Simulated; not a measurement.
Relaxation of ZrCp2(CCH)2 (C₁₄H₁₂Zr) with RKS PBE-D4/def2-SVP.

```sh
$ dft run in.yaml --threads 4 --pin off --events-out ev --progress --plain --max-ram 6963MiB
```

```yaml
crystal:
  periodic: [false, false, false]
  atoms:
    - {symbol: Zr, position_ang: [0.265610, -0.001970, 0.001910]}
    - {symbol: C, position_ang: [-1.789080, 0.174060, 1.470580]}
    - {symbol: C, position_ang: [-0.907740, 1.187090, 1.903550]}
    - {symbol: C, position_ang: [0.212900, 0.561340, 2.499370]}
    - {symbol: C, position_ang: [0.033470, -0.832060, 2.410840]}
    - {symbol: C, position_ang: [-1.197040, -1.075680, 1.756480]}
    - {symbol: H, position_ang: [-2.804990, 0.327640, 1.125470]}
    - {symbol: H, position_ang: [-1.120750, 2.250790, 1.925620]}
    - {symbol: H, position_ang: [1.018850, 1.065920, 3.018210]}
    - {symbol: H, position_ang: [0.673140, -1.583400, 2.858160]}
    - {symbol: H, position_ang: [-1.674920, -2.044770, 1.654090]}
    - {symbol: C, position_ang: [-1.646100, -0.608010, -1.523120]}
    - {symbol: C, position_ang: [-0.500000, -1.165300, -2.129400]}
    - {symbol: C, position_ang: [0.324340, -0.103440, -2.562270]}
    - {symbol: C, position_ang: [-0.310640, 1.109320, -2.223260]}
    - {symbol: C, position_ang: [-1.526620, 0.800140, -1.575140]}
    - {symbol: H, position_ang: [-2.530630, -1.161460, -1.226610]}
    - {symbol: H, position_ang: [-0.341720, -2.215890, -2.345370]}
    - {symbol: H, position_ang: [1.238720, -0.202740, -3.134510]}
    - {symbol: H, position_ang: [0.017830, 2.099080, -2.518590]}
    - {symbol: H, position_ang: [-2.302540, 1.515820, -1.323530]}
    - {symbol: C, position_ang: [1.722450, 1.635840, 0.002050]}
    - {symbol: C, position_ang: [2.530490, 2.535830, 0.003820]}
    - {symbol: H, position_ang: [3.231080, 3.330140, 0.004700]}
    - {symbol: C, position_ang: [1.702200, -1.656570, -0.012530]}
    - {symbol: C, position_ang: [2.496660, -2.568420, -0.025120]}
    - {symbol: H, position_ang: [3.185030, -3.373330, -0.035400]}
basis:
  gaussian: {orbitals: def2-SVP}
hamiltonian: {xc: pbe, dispersion: d4}
scf: {lower_state_search: "off"}
output: {orbitals: {seedname: orbitals}}
relax: {f_tol: 0.03, max_steps: 70}
```

It took 36 s on 4 threads of Arm Neoverse V2 on a shared host.

Positions (Å) and forces (eV/Å) at steps 1, 2, 3, 4, 5 of 5:

```xyz
27
step=1 energy=-15963.4188 eV
Zr    0.266   -0.002    0.002   -0.616    0.015   -0.009
C    -1.789    0.174    1.471   -0.325    0.093    0.189
C    -0.908    1.187    1.904   -0.160    0.236    0.244
C     0.213    0.561    2.499    0.236    0.103    0.172
C     0.033   -0.832    2.411    0.201   -0.194    0.198
C    -1.197   -1.076    1.756   -0.175   -0.232    0.203
H    -2.805    0.328    1.125   -0.330    0.070   -0.431
H    -1.121    2.251    1.926    0.030    0.449   -0.240
H     1.019    1.066    3.018    0.466    0.238    0.015
H     0.673   -1.583    2.858    0.387   -0.334   -0.032
H    -1.675   -2.045    1.654   -0.083   -0.407   -0.292
C    -1.646   -0.608   -1.523   -0.237   -0.275   -0.183
C    -0.500   -1.165   -2.129   -0.054   -0.270   -0.248
C     0.324   -0.103   -2.562    0.229   -0.021   -0.152
C    -0.311    1.109   -2.223    0.041    0.273   -0.239
C    -1.527    0.800   -1.575   -0.198    0.283   -0.161
H    -2.531   -1.161   -1.227   -0.260   -0.232    0.390
H    -0.342   -2.216   -2.345    0.194   -0.449    0.149
H     1.239   -0.203   -3.135    0.528   -0.051   -0.056
H     0.018    2.099   -2.519    0.265    0.423    0.112
H    -2.303    1.516   -1.324   -0.210    0.291    0.360
C     1.722    1.636    0.002   -2.033   -1.990   -0.003
C     2.530    2.536    0.004    1.392    1.624    0.004
H     3.231    3.330    0.005    0.674    0.681    0.002
C     1.702   -1.657   -0.013   -1.999    2.014    0.047
C     2.497   -2.568   -0.025    1.373   -1.649   -0.028
H     3.185   -3.373   -0.035    0.663   -0.689   -0.012
27
step=2 energy=-15963.7897 eV
Zr    0.132    0.000    0.002    0.331   -0.005    0.026
C    -1.829    0.180    1.568   -0.442    0.116   -0.383
C    -0.928    1.196    1.978    0.109    0.578   -0.138
C     0.234    0.566    2.515    0.495    0.305    0.019
C     0.049   -0.837    2.432    0.439   -0.462   -0.006
C    -1.222   -1.078    1.833   -0.032   -0.571   -0.183
H    -2.803    0.339    1.074    0.140   -0.034    0.236
H    -1.065    2.287    1.854   -0.016   -0.288    0.101
H     1.147    1.080    2.879   -0.381   -0.164   -0.105
H     0.792   -1.606    2.722   -0.339    0.277   -0.073
H    -1.636   -2.073    1.585    0.041    0.243    0.138
C    -1.676   -0.616   -1.612   -0.331   -0.411    0.325
C    -0.504   -1.176   -2.185    0.250   -0.586    0.091
C     0.349   -0.106   -2.577    0.530   -0.060   -0.044
C    -0.307    1.115   -2.267    0.327    0.582    0.065
C    -1.553    0.803   -1.657   -0.249    0.496    0.270
H    -2.512   -1.186   -1.170    0.110    0.130   -0.206
H    -0.255   -2.252   -2.251   -0.131    0.346   -0.038
H     1.370   -0.208   -2.996   -0.382    0.027    0.116
H     0.118    2.128   -2.409   -0.203   -0.354   -0.005
H    -2.276    1.538   -1.261    0.089   -0.168   -0.189
C     1.583    1.686    0.003   -0.116   -0.057   -0.003
C     2.451    2.573    0.005   -0.201   -0.116    0.000
H     3.203    3.347    0.007    0.140    0.100    0.002
C     1.563   -1.704   -0.009   -0.114    0.058   -0.012
C     2.417   -2.604   -0.025   -0.199    0.121   -0.001
H     3.158   -3.389   -0.039    0.138   -0.101   -0.003
27
step=3 energy=-15963.8540 eV
Zr    0.164   -0.001    0.004    0.033    0.001   -0.012
C    -1.816    0.183    1.546   -0.255    0.069   -0.051
C    -0.906    1.201    1.943   -0.008    0.205    0.039
C     0.262    0.568    2.466    0.130    0.077    0.102
C     0.074   -0.838    2.387    0.111   -0.147    0.102
C    -1.207   -1.079    1.804   -0.042   -0.227    0.014
H    -2.823    0.342    1.127    0.154   -0.023    0.043
H    -1.066    2.287    1.865    0.019   -0.113   -0.014
H     1.158    1.079    2.846   -0.085   -0.030   -0.055
H     0.796   -1.604    2.699   -0.083    0.068   -0.048
H    -1.647   -2.069    1.610    0.050    0.116    0.001
C    -1.661   -0.620   -1.587   -0.177   -0.216    0.029
C    -0.477   -1.181   -2.141    0.019   -0.205   -0.066
C     0.381   -0.109   -2.522    0.130   -0.009   -0.087
C    -0.280    1.115   -2.223    0.054    0.206   -0.087
C    -1.538    0.803   -1.633   -0.128    0.243    0.025
H    -2.529   -1.187   -1.214    0.120    0.085   -0.034
H    -0.250   -2.251   -2.243   -0.024    0.113    0.028
H     1.387   -0.210   -2.953   -0.071    0.002    0.061
H     0.122    2.123   -2.399   -0.048   -0.110    0.033
H    -2.293    1.535   -1.304    0.099   -0.107   -0.025
C     1.564    1.713    0.005    0.060    0.081   -0.006
C     2.410    2.621    0.009   -0.080   -0.012    0.002
H     3.148    3.414    0.011    0.020   -0.016    0.001
C     1.544   -1.730   -0.015    0.059   -0.081    0.012
C     2.377   -2.650   -0.036   -0.078    0.013   -0.003
H     3.104   -3.454   -0.053    0.021    0.016   -0.002
27
step=4 energy=-15963.8600 eV
Zr    0.163   -0.001    0.004    0.000    0.000   -0.003
C    -1.813    0.185    1.558   -0.082    0.033   -0.044
C    -0.899    1.202    1.952    0.002    0.064    0.018
C     0.270    0.567    2.472    0.036    0.007    0.027
C     0.079   -0.840    2.393    0.030   -0.031    0.022
C    -1.203   -1.080    1.812   -0.006   -0.079    0.015
H    -2.815    0.345    1.137    0.037   -0.006    0.009
H    -1.054    2.285    1.865    0.002   -0.023   -0.001
H     1.167    1.077    2.841   -0.012    0.007   -0.008
H     0.800   -1.606    2.699   -0.015    0.001   -0.009
H    -1.643   -2.066    1.612    0.007    0.027    0.001
C    -1.659   -0.622   -1.598   -0.048   -0.097    0.016
C    -0.473   -1.182   -2.149    0.004   -0.057   -0.008
C     0.388   -0.109   -2.524    0.032    0.002   -0.028
C    -0.277    1.116   -2.231    0.015    0.054   -0.010
C    -1.536    0.803   -1.643   -0.032    0.102    0.000
H    -2.524   -1.187   -1.223    0.025    0.025   -0.007
H    -0.243   -2.250   -2.243   -0.005    0.019    0.005
H     1.397   -0.210   -2.940   -0.006   -0.003    0.004
H     0.126    2.121   -2.401   -0.010   -0.016    0.008
H    -2.289    1.532   -1.312    0.018   -0.031   -0.006
C     1.549    1.726    0.004    0.019    0.007   -0.003
C     2.390    2.638    0.009   -0.030    0.030    0.002
H     3.127    3.432    0.014    0.013   -0.015    0.001
C     1.530   -1.742   -0.013    0.020   -0.007    0.004
C     2.359   -2.665   -0.036   -0.029   -0.029   -0.004
H     3.086   -3.468   -0.056    0.014    0.015    0.000
27
step=5 energy=-15963.8608 eV
Zr    0.165   -0.001    0.004   -0.008    0.000   -0.001
C    -1.810    0.188    1.557   -0.003    0.009    0.003
C    -0.895    1.204    1.955    0.012   -0.003   -0.003
C     0.273    0.565    2.475   -0.006   -0.010    0.000
C     0.080   -0.841    2.396   -0.011    0.008    0.002
C    -1.204   -1.078    1.815    0.016   -0.003   -0.006
H    -2.808    0.351    1.132   -0.007    0.000    0.001
H    -1.047    2.287    1.867   -0.001    0.006   -0.001
H     1.171    1.075    2.842    0.004    0.010    0.003
H     0.799   -1.610    2.699    0.002   -0.011    0.002
H    -1.645   -2.062    1.613   -0.005   -0.005   -0.003
C    -1.657   -0.625   -1.598    0.008   -0.017   -0.002
C    -0.470   -1.185   -2.150   -0.003    0.009    0.000
C     0.390   -0.110   -2.526    0.000    0.002    0.008
C    -0.275    1.116   -2.233   -0.009   -0.010   -0.004
C    -1.535    0.802   -1.646    0.014    0.014    0.002
H    -2.520   -1.189   -1.222   -0.008    0.001    0.003
H    -0.239   -2.252   -2.241    0.001   -0.007   -0.002
H     1.400   -0.212   -2.941    0.006   -0.003   -0.004
H     0.127    2.120   -2.401    0.001    0.008   -0.003
H    -2.288    1.528   -1.314   -0.008    0.000    0.004
C     1.542    1.734    0.003    0.014   -0.011   -0.002
C     2.379    2.651    0.011   -0.023    0.025    0.001
H     3.113    3.447    0.018    0.010   -0.011    0.000
C     1.526   -1.749   -0.013    0.015    0.012    0.004
C     2.351   -2.675   -0.040   -0.022   -0.025   -0.002
H     3.076   -3.479   -0.062    0.010    0.011    0.000
```

In the def2 sets Zr takes a core potential; there is no spin–orbit coupling.
